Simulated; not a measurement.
M(CO)Br with several metals: vertical IE (eV) at several levels, gas phase, relaxed structures. Core potentials for Ag, Au in the def2 sets, no spin–orbit coupling. Names give formal oxidation states. The structures are stationary points that may keep the symmetry of their start. Remarks come from the PBE and PBE0 runs and from stability tests at other levels; not every state was tested. HOMO above LUMO (over both spins in singlets and doublets, within one spin in higher multiplets; at PBE or PBE0), or a gap under 0.15 eV within one spin, warns that the state may not be the lowest or that an electron is smeared out.

```json
{"species": "Cu(CO)Br (CuCBrO)", "state": "singlet to doublet", "geometry": "PBE0-D4/def2-SVP", "PBE-D4/def2-TZVP": "9.69", "r2SCAN-D4/def2-TZVP": "9.77", "PBE0-D4/def2-TZVP": "9.69", "remarks": "gap within one spin near zero at PBE or PBE0 (+1 doublet)"}
{"species": "Au(CO)Br (AuCBrO)", "state": "singlet to doublet", "geometry": "r2SCAN-D4/def2-SVP", "PBE-D4/def2-TZVP": "9.99", "r2SCAN-D4/def2-TZVP": "10.06", "PBE0-D4/def2-TZVP": "9.98", "remarks": "gap within one spin near zero at PBE or PBE0 (+1 doublet)"}
```

Estimate the rows for Ag(CO)Br (AgCBrO) (singlet to doublet, PBE0-D4/def2-SVP geometry).


```json
{"species": "Ag(CO)Br (AgCBrO)", "state": "singlet to doublet", "geometry": "PBE0-D4/def2-SVP", "PBE-D4/def2-TZVP": "9.57", "r2SCAN-D4/def2-TZVP": "9.62", "PBE0-D4/def2-TZVP": "9.51", "remarks": "gap within one spin near zero at PBE or PBE0 (+1 doublet)"}
```

Over the 3 species that have every level, the mean is 9.75 at PBE-D4/def2-TZVP, 9.82 at r2SCAN-D4/def2-TZVP, 9.73 at PBE0-D4/def2-TZVP.

Wall times with 4 atoms in the input: PBE0-D4/def2-SVP relaxation (2 runs), 6 to 7 s each; PBE-D4/def2-TZVP single point (9 runs), 0.95 to 70 s each; r2SCAN-D4/def2-SVP relaxation, 17 s; PBE0-D4/def2-TZVP single point (9 runs), 1.4 to 43 s each; r2SCAN-D4/def2-TZVP single point (9 runs), 2.2 to 53 s each. They ran on 4 threads of Arm Neoverse N1 or Arm Neoverse V2. The times give a sense of scale, and aren't a controlled comparison. The hosts were shared, and the program was a development build.
